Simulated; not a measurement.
Results of a calculation; reference values are marked as such.
Species: the nitrogen ion N3+. Configuration: 1s1.75 2s2 2p0.25 (fractional occupations, a model configuration).

Level of theory: Dirac Kohn-Sham, BLYP, spin-unpolarised, spherical densities, point nucleus; open shells fill j = l - 1/2 first (a radial shooting solver on a logarithmic mesh with Libxc functionals).

Energy parts (eV):
| part | energy |
|---|---|
| total | -1293.686 |
| kinetic | 1292.853 |
| electron-nucleus | -2813.589 |
| Hartree | 357.864 |
| exchange-correlation | -130.814 |

Orbitals (lengths in bohr, moments of r in powers of bohr; r(90%) holds 90 % of the orbital's charge):
| orbital | occ. | eigenvalue (eV) | r(90%) | <1/r> | <r^2> |
|---|---|---|---|---|---|
| 1s1/2 | 1.75 | -466.6930 | 0.405 | 6.718 | 0.06911 |
| 2s1/2 | 2 | -69.9571 | 1.68 | 1.347 | 1.384 |
| 2p1/2 | 0.25 | -59.3064 | 1.64 | 1.280 | 1.232 |
| 2p3/2 | 0 | -59.2650 | 1.64 | 1.279 | 1.234 |

The highest occupied level is 2p1/2 at -59.306 eV. The density falls to 0.001 e/bohr^3 at r = 2.42 bohr. Summed over all electrons, <r^2> = 3.197 bohr^2, which gives a Langevin (diamagnetic) susceptibility term of -2.53 x 10^-6 cm^3/mol.

Cost: the run behind this took 0.05 s of wall time on one thread (processor not recorded).
